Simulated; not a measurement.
Values are calculated unless marked as measured or tabulated.
Valence configurations of neutral roentgenium (all share [Rn]). Code: a radial shooting solver on a logarithmic mesh with Libxc functionals. Model: Dirac Kohn-Sham, PBE, spin-unpolarised, spherical densities, finite nucleus; open shells are shared between the two j in proportion to 2j + 1; Fermi nuclear charge, rms radius 6.05 fm (estimated from 0.836 A^(1/3) + 0.57 fm). Energies are relative to 5f14 6d10 7s1; eigenvalues in eV.

5f14 6d10 7s1: E (eV) 0.000; e(5f5/2) -65.516; e(5f7/2) -59.693; e(6d3/2) -8.169; e(6d5/2) -5.446
5f14 6d9 7s1 7p1: E (eV) 6.280; e(5f5/2) -69.552; e(5f7/2) -63.726; e(6d3/2) -11.437; e(6d5/2) -8.526; e(7p1/2) -4.069
5f12 6d10 7s1 7p2: E (eV) 140.16; e(5f5/2) -86.455; e(5f7/2) -80.328; e(6d3/2) -16.900; e(6d5/2) -13.315; e(7p1/2) -5.689
5f13 6d10 7s1 7p1: E (eV) 65.463; e(5f5/2) -75.900; e(5f7/2) -69.926; e(6d3/2) -12.538; e(6d5/2) -9.381; e(7p1/2) -4.108
5f14 6d10 7p1: E (eV) 7.542; e(5f5/2) -67.857; e(5f7/2) -62.034; e(6d3/2) -10.389; e(6d5/2) -7.588; e(7p1/2) -3.776
5f13 6d10 7s2: E (eV) 57.352; e(5f5/2) -73.429; e(5f7/2) -67.455; e(6d3/2) -10.202; e(6d5/2) -7.118
5f13 6d9 7s2 7p1: E (eV) 65.442; e(5f5/2) -77.814; e(5f7/2) -71.836; e(6d3/2) -13.739; e(6d5/2) -10.466; e(7p1/2) -4.447
5f12 6d10 7s2 7p1: E (eV) 130.75; e(5f5/2) -84.299; e(5f7/2) -78.172; e(6d3/2) -14.917; e(6d5/2) -11.398; e(7p1/2) -4.497
5f14 6d8.5 7s1.5 7p1: E (eV) 5.823; e(5f5/2) -70.444; e(5f7/2) -64.617; e(6d3/2) -11.988; e(6d5/2) -9.021; e(7p1/2) -4.226
5f13.5 6d10 7s1.5: E (eV) 27.781; e(5f5/2) -69.417; e(5f7/2) -63.519; e(6d3/2) -9.147; e(6d5/2) -6.245

A standard periodic table (an extrapolation for this element) lists [Rn] 5f14 6d10 7s1 as the ground configuration; this level of theory agrees among the configurations tried. The energies are those of spherical spin-averaged densities, not of single terms.

Time and hardware: 10 timed runs behind this needed 0.2 to 0.22 s of wall time each (median 0.22 s), on one thread (processor not recorded).
